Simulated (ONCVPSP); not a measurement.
**Logarithmic derivatives: astatine (At), ONCV**

At (Z = 85), optimised norm-conserving Vanderbilt (ONCV), made with ONCVPSP 4.0.1 (PBE, scalar-relativistic). Core [Xe] 4f14, reference 5d10 6s1.75 6p5.25. Waves: 6s: rc 1.55 bohr, ncon 4, nbas 7, qcut 4 1/bohr, 2 projectors, debl 2.2 Ha; 6p: rc 1.85 bohr, ncon 4, nbas 8, qcut 4 1/bohr, 2 projectors, debl 2.8 Ha; 5d: rc 1.60 bohr, ncon 3, nbas 8, qcut 9.6 1/bohr, 2 projectors, debl 1.3 Ha. Local part: polynomial inside 1.05 bohr (lpopt 5, dvloc0 0 Ha). Core correction: Teter function, fcfact 2.25, rcfact 1.25.

In the d channel the program set the typed energies aside and used -1.471, 0.250 Ha.

The phase is arctan(r·R′/R) of the radial function R(r), unwrapped; energies in Ha, scanned from -3 to 5 Ha. A pole is an energy at which the radial function vanishes at the test radius. The pseudo phase is shifted by a multiple of π to meet the all-electron one at the reference energy, and phase errors are pseudo minus all-electron; the curves can meet again beyond the range given. Levels narrower than the energy grid can be missing from the lists of poles.

Question: For each channel, where are the poles, and over which energies does the pseudopotential scatter like the atom?

Answer:

```json
{"channel": "s", "radius (bohr)": "1.57", "reference energy (Ha)": "-0.72", "poles, all-electron": "4.32", "poles, pseudo": "4.32", "unbroken range about the reference energy with phases within 0.05 rad": "the whole range", "phase error 1 Ha above the reference energy (rad)": "+0.000"}
{"channel": "p", "radius (bohr)": "1.88", "reference energy (Ha)": "-0.25", "poles, all-electron": "3.18", "poles, pseudo": "-2.44, 3.17", "unbroken range about the reference energy with phases within 0.05 rad": "-2.3 to 4.9", "phase error 1 Ha above the reference energy (rad)": "-0.001"}
{"channel": "d", "radius (bohr)": "1.62", "reference energy (Ha)": "-1.47", "poles, all-electron": "-0.72", "poles, pseudo": "-0.72", "unbroken range about the reference energy with phases within 0.05 rad": "the whole range", "phase error 1 Ha above the reference energy (rad)": "+0.000"}
```

Note: ghosts flagged at negative energy: s at -158.3 eV, p at -66.8 eV; GHOST(+) flagged for s at 210.9 eV. A true bound ghost makes a file unfit for plane-wave use.

Phases in the d channel:

```
E (Ha)  all-electron  pseudo
 -2.98         0.962   0.962
 -2.54         0.637   0.637
 -2.10        -0.252  -0.252
 -1.66        -1.102  -1.102
 -1.22        -1.413  -1.413
 -0.78        -1.557  -1.557
 -0.34        -1.647  -1.647
  0.10        -1.719  -1.719
  0.54        -1.788  -1.788
  0.98        -1.865  -1.865
  1.42        -1.964  -1.964
  1.86        -2.111  -2.112
  2.30        -2.363  -2.364
  2.74        -2.825  -2.827
  3.18        -3.469  -3.473
  3.62        -3.947  -3.950
  4.06        -4.205  -4.208
  4.50        -4.350  -4.353
  4.94        -4.442  -4.444
```

Timing: the ONCVPSP run behind this took 4.3 s (wall time) on one thread (processor not recorded).
